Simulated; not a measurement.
The numbers below are computed, except where a source is named.
All-electron atom: Be in [He] 2s2. Level of theory: non-relativistic Kohn-Sham, exchange-only LDA, spin-polarised, spherical densities, point nucleus (a radial shooting solver on a logarithmic mesh with Libxc functionals).

Unscreened Slater integrals over Kohn-Sham orbitals (hartree). They are taken over the spin-up orbitals.

integral,value
"F0(2s,2s)",0.33961
"F0(2s,1s)",0.48283
"G0(2s,1s)",0.030127
"F0(1s,1s)",2.2228

Time and hardware: the run behind this took 0.12 s of wall time on one thread (processor not recorded).
